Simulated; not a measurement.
Isolated molecules relaxed with PBE0-D4/def2-TZVP; ΔE leaves out vibrations. CBS: MP2 limit from def2 TZ/QZ plus the TZ coupled-cluster correction, frozen cores. This one scheme is used for every species. DFT in def2-TZVPP. HSE06 is defined as in plane-wave codes. def2 core potentials past Kr. For In outer-core shells are correlated without core-valence functions, which leaves a few kJ/mol of doubt a bond. One conformer a species, not always the lowest.

Consider the ligand exchange at the In–N bond: `[NH2][In]([NH2])[NH2]` + CH₃OH → `C[O][In]([NH2])[NH2]` + NH₃.

`[NH2][In]([NH2])[NH2]`:

Cartesian coordinates in Å:
```
N -1.517 -0.377 1.295
In -0.016 0.001 -0.012
N 0.862 1.827 -0.030
N 0.503 -1.374 -1.406
H -1.522 0.178 2.139
H -1.664 -1.343 1.548
H 1.253 2.123 -0.914
H 0.313 2.588 0.344
H 1.426 -1.278 -1.804
H 0.362 -2.344 -1.160
```

CH₃OH:

Z-matrix (Å, degrees):
```
C
O 1 1.409
H 1 1.097 2 112.4
H 1 1.090 2 107.0 3 -118.5
H 1 1.097 2 112.4 3 123.0
H 2 0.959 1 108.5 3 -61.6
```

`C[O][In]([NH2])[NH2]`:

Cartesian coordinates in Å:
```
C -1.447 -0.986 1.334
O -0.846 -1.145 0.081
In 0.497 0.153 -0.608
N 1.038 1.624 0.666
N 1.368 -0.412 -2.331
H -0.719 -0.946 2.159
H -2.069 -0.081 1.400
H -2.104 -1.842 1.524
H 1.436 2.458 0.259
H 0.327 1.896 1.332
H 1.709 0.328 -2.928
H 0.811 -1.046 -2.887
```

NH₃:

Cartesian coordinates in Å:
```
N -0.274 -0.059 0.026
H 0.146 -0.555 -0.751
H -0.115 0.929 -0.132
H 0.244 -0.314 0.857
```

```csv
level,ΔE (eV)
LDA (SPW92),-0.17
revPBE-D4,-0.24
r2SCAN-D4,-0.24
B97M-V,-0.28
CAM-B3LYP-D4,-0.20
B2PLYP,-0.21
HSE06,-0.16
CCSD/CBS(def2),-0.18
```

Q: What does CCSD(T)/CBS give? (Estimate.)

A: Computed: -0.19 eV. The listed levels differ from it by 0.02, -0.05, -0.05, -0.09, -0.01, -0.02, 0.03, 0.01 eV.

Largest T1 diagnostic among the species: 0.015.

From r2SCAN to r2SCAN0 (25 % exact exchange), in def2-TZVPP and without D4, ΔE moves by +0.05 eV. At CCSD(T), def2-SVP lies −0.08 eV from the extrapolated value and def2-TZVPP +0.00 eV.

CCSD(T)/CBS has its own doubt, a few kJ/mol and more with outer-core shells, so smaller differences from it don't rank the levels.

Wall times of runs on species here (4 to 12 atoms): revPBE-D4/def2-TZVPP single point (4 runs), 0.56 to 2.4 s each; PBE-D4/def2-TZVPP single point (4 runs), 1.1 to 3 s each; B3LYP-D4/def2-TZVPP single point (4 runs), 0.83 to 6 s each; r2SCAN-D4/def2-TZVPP single point (4 runs), 1.4 to 6 s each; PBE0-D4/def2-TZVP relaxation (4 runs), 2.4 to 83 s each; PBE0-D4/def2-TZVP vibrational analysis (4 runs), 7.5 s to 3.6 min each. They ran on 2 to 4 threads of various AMD EPYC, Arm Neoverse and Intel Xeon processors (where recorded). Some hosts were shared with other jobs. The program was a development build.
